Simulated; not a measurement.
Reactions of ClFGeH$_{4}$SSi, SMILES `[F][Ge]([SiH3])([SH])[Cl]`.

Gas-phase electronic energies from the program, PBE0-D4/def2-TZVP geometries. CCSD(T)/CBS adds triple-zeta CCSD(T) − MP2 to the extrapolated MP2 energy (def2 sets, frozen cores). This one scheme is used for every species, atoms too. Functionals use def2-TZVPP. No spin–orbit coupling; open shells (•) take unrestricted orbitals. Spin–orbit coupling would lower the free atoms: a little for Cl, F, S, Si; clearly for Ge. For Ge outer-core shells are correlated without core-valence functions, so the limit isn't a true one: a few kJ/mol of doubt a bond, and 10 to 20 or more in all where bonds break to atoms. Scalar relativity is left out up to krypton. Each species was taken in one conformer, which may not be the lowest. Close contacts that the SMILES don't draw, and that count in the energies: O···B 1.68 Å in `BCO`.

```
                                                                                           reaction  ωB97X-V (kJ/mol)  B2PLYP (kJ/mol)
                                            `[F][Ge]([SiH3])([SH])[Cl]` → `[F][Ge][Cl]` + `[SiH3]S`                65               46
                               `[F][Ge]([SiH3])([SH])[Cl]` + HCl → `[F][Ge]([SH])([Cl])[Cl]` + SiH₄               -49              -50
                               `[F][Ge]([SiH3])([SH])[Cl]` + H–F → `[F][Ge]([F])([SiH3])[Cl]` + H₂S               -25              -25
                                     `[F][Ge]([SiH3])([SH])[Cl]` → Cl• + F• + Ge• + 4 H• + S• + Si•              2730             2646
                                                `[F][Ge]([SiH3])([SH])[Cl]` → `F[SiH](Cl)[S][GeH3]`              -136             -135
`[F][Ge]([SiH3])([SH])[Cl]` + `[OH][Al]([F])[SH]` → `[F][Al]([SH])[O][SiH3]` + `[F][GeH]([SH])[Cl]`               -87              -90
                           `[F][Ge]([SiH3])([SH])[Cl]` + `BCO` → `BCO[SiH3]` + `[F][GeH]([SH])[Cl]`               -63              -68
                                           `[F][Ge]([SiH3])([SH])[Cl]` → `[F][Ge][SH]` + `[SiH3]Cl`                58               35
                                      `[F][Ge]([SiH3])([SH])[Cl]` → `[F][GeH]([SH])[Cl]` + `[SiH2]`               268              254
```

Problem. Give the CCSD(T)/CBS values in the same order. (Estimate.)

Solution. The calculation gave: 58, -43, -12, 2711, -146, -85, -60, 47, 260 kJ/mol.

Largest T1 diagnostic: 0.015, for `[F][Ge][SH]`.

Wall-clock times of runs on species here (2 to 11 atoms): PBE0-D4/def2-TZVPP single point (18 runs), 0.15 to 6 s each; wB97X-V/def2-TZVPP single point (18 runs), 0.4 to 13 s each; CCSD(T)/def2-TZVPP single point (18 runs), 0.25 s to 5.1 min each; PBE0-D4/def2-TZVP relaxation (18 runs), 0.6 to 82 s each; PBE0-D4/def2-TZVP vibrational analysis (17 runs), 0.9 s to 3 min each. They ran on 2 to 4 threads of various Arm Neoverse and Intel Xeon processors (where recorded). Some hosts were shared, so the times are rough. The program was a development build.
